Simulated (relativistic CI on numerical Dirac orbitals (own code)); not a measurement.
# Energy levels of Ra59+

These numbers are calculated, not measured: Dirac-Coulomb-Breit CI, separate exchange-only KLI orbitals for each configuration, a model potential for QED, unscaled Slater integrals (own radial code, finite nucleus).

CI space (outside the closed core [Ar]): 3d10 4s, 3d10 4p, 3d10 4d, 3d10 4f, 3d10 5s, 3d10 5p, 3d10 5d, 3d10 5f, 3d10 5g, 3d9 4p2, 3d10 6s, 3d9 4s2, 3d8 4s 4p2, 3d10 6p, 3d9 4p 4d, 3d10 6d, 3d10 6f, 3d9 4p 4f, 3d9 4s 4p, 3d8 4s 4d2, 3d9 4d2, 3d10 7s, 3d9 4d 4f, 3d8 4s 4f2, 3d9 4s 4d, 3d9 4f2, 3d10 8s, 3d9 4s 4f, 3d8 4s2 4p, 3d9 4s 5s, 3d8 4s2 4d, 3d9 4s 5p, 3d8 4s2 4f, 3d9 4s 5d, 3d8 4s 4p 4d, 3d9 4s 5f. Levels of other configurations are missing.

The lowest level is 3d10 4s 2S_1/2, with 100 % of that term; Hund's rules for 3d10 4s give 2S with J = 1/2, in agreement.

```tsv
No.	Configuration	Term	J	E (10³ cm⁻¹)	%	Next component (%)	Lifetime (s)
1	3d10 4s	2S	1/2	0.0	100		
2	3d10 4p	2P°	1/2	1102.1	100		1.27e-11
3	3d10 4p	2P°	3/2	3153.4	100		5.11e-13
4	3d10 4d	2D	3/2	4751.4	100		3.46e-13
5	3d10 4d	2D	5/2	5178.6	100		1.59e-12
6	3d10 4f	2F°	5/2	6862.7	100		1.92e-12
7	3d10 4f	2F°	7/2	6986.7	100		2.94e-12
8	3d10 5s	2S	1/2	12965.8	100		3.59e-14
9	3d10 5p	2P°	1/2	13498.3	100		3.99e-14
10	3d10 5p	2P°	3/2	14472.7	100		7.84e-14
11	3d10 5d	2D	3/2	15242.3	100		6.31e-14
12	3d10 5d	2D	5/2	15451.4	100		5.09e-14
13	3d10 5f	2F°	5/2	16204.5	100		2.93e-14
14	3d10 5f	2F°	7/2	16274.2	100		2.91e-14
15	3d10 5g	2G	7/2	16680.4	100		1.64e-14
16	3d10 5g	2G	9/2	16710.7	100		1.66e-14
17	3d9 4s2	2D	5/2	19453.4	99		4.55e-11
18	3d10 6s	2S	1/2	19472.0	100		4.02e-14
19	3d10 6p	2P°	1/2	19769.4	100		4.32e-14
20	3d10 6p	2P°	3/2	20309.1	100		7.86e-14
21	3d9 4s 4p	4P°	5/2	20398.9	30	29 4D°	1.54e-10
22	3d9 4s 4p	2F°	7/2	20479.0	40	37 4F°	3.16e-11
23	3d9 4s 4p	2F°	5/2	20483.5	39	25 2D°	2.15e-11
24	3d9 4s 4p	2P°	3/2	20494.8	37	31 2D°	1.33e-11
25	3d9 4s2	2D	3/2	20683.2	99		9.90e-12
26	3d10 6d	2D	3/2	20737.8	100		6.21e-14
27	3d10 6d	2D	5/2	20856.0	100		5.23e-14
28	3d10 6f	2F°	5/2	21265.7	100		3.41e-14
29	3d10 6f	2F°	7/2	21307.2	100		3.43e-14
30	3d9 4p2	2D	5/2	21626.3	36	19 4D	5.31e-12
```

Energies count from the lowest computed level; ° marks odd parity; lifetimes are radiative, by E1, M1, E2, M2 decay to levels of this space only.

The mean weight of the leading LS term, summed over parents, in these 30 levels is 89 %, and that of the leading jj configuration (from the same eigenvectors) 100 %, so jj coupling describes them better and the LS labels are nominal.

At this charge energies of transitions that change n are usually good to better than 1 %, and those within a shell (Δn = 0) to a few per cent.

LS names give the leading component of a level, which can be under half, so a name can repeat, a term be missing and a line seem to break the LS rules.

Time and hardware: the calculation behind this needed 4.7 s (wall time) on one thread (processor not recorded).
